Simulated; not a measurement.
Bk LXXIII, 25 electrons, occupied as [Ar] 3d6.75 4s0.25 (fractional occupations, a model configuration). Calculated with a radial shooting solver on a logarithmic mesh with Libxc functionals: scalar-relativistic Kohn-Sham, exchange-only B88, spin-polarised, spherical densities, point nucleus; open shells are filled with parallel spins first (spin-orbit coupling, left out, can overturn this in heavy ions).

Normalised radial functions P(r) = r R(r), r in bohr:

r	3p down	4p up
0.0005172	0.0096	0.0060
0.0005831	0.0115	0.0073
0.0006522	0.0138	0.0087
0.0007354	0.0167	0.0105
0.0008291	0.0201	0.0127
0.0009274	0.0240	0.0152
0.001046	0.0290	0.0183
0.001179	0.0351	0.0221
0.001319	0.0418	0.0264
0.001487	0.0505	0.0319
0.001676	0.0610	0.0384
0.001875	0.0726	0.0458
0.002114	0.0876	0.0552
0.002384	0.1055	0.0665
0.002666	0.1254	0.0790
0.003006	0.1507	0.0949
0.003389	0.1809	0.1139
0.003791	0.2142	0.1349
0.004274	0.2562	0.1613
0.004819	0.3058	0.1924
0.00539	0.3597	0.2262
0.006078	0.4268	0.2682
0.006853	0.5044	0.3167
0.007665	0.5872	0.3684
0.008642	0.6875	0.4308
0.009744	0.8001	0.5006
0.0109	0.9159	0.5721
0.01229	1.0501	0.6544
0.01385	1.1925	0.7409
0.0155	1.3290	0.8229
0.01747	1.4737	0.9081
0.0197	1.6085	0.9849
0.02204	1.7161	1.0426
0.02484	1.7991	1.0809
0.02801	1.8336	1.0846
0.03133	1.8070	1.0468
0.03533	1.6990	0.9516
0.03983	1.4936	0.7909
0.04455	1.2042	0.5770
0.05023	0.7860	0.2806
0.05664	0.2635	-0.0745
0.06335	-0.2998	-0.4388
0.07142	-0.9497	-0.8301
0.08053	-1.5981	-1.1747
0.09007	-2.1485	-1.4033
0.1016	-2.6197	-1.4936
0.1145	-2.9143	-1.3773
0.1281	-2.9983	-1.0620
0.1444	-2.8775	-0.5162
0.1628	-2.5652	0.1864
0.1821	-2.1509	0.8941
0.2053	-1.6464	1.5871
0.2315	-1.1543	2.0897
0.259	-0.7597	2.3078
0.292	-0.4380	2.2492
0.3292	-0.2245	1.9365
0.3682	-0.1068	1.5084
0.4151	-0.0419	1.0217
0.4681	-0.0139	0.6052
0.5236	-0.0042	0.3256
0.5903	-0.0010	0.1437
0.6656	-0.0002	0.0532
0.7444	0.0000	0.0176
0.8394	0.0000	0.0044

3p down: eigenvalue -10027.6 eV, 1 radial node at r = 0.0598 bohr, <r> = 0.136 bohr, 90 % of the charge inside 0.203 bohr. 4p up (empty): eigenvalue -5279.6 eV, 2 radial nodes at r = 0.0553, 0.158 bohr, <r> = 0.267 bohr, 90 % of the charge inside 0.381 bohr.

Timing: the calculation behind this took 0.13 s (wall time) on one thread (processor not recorded).
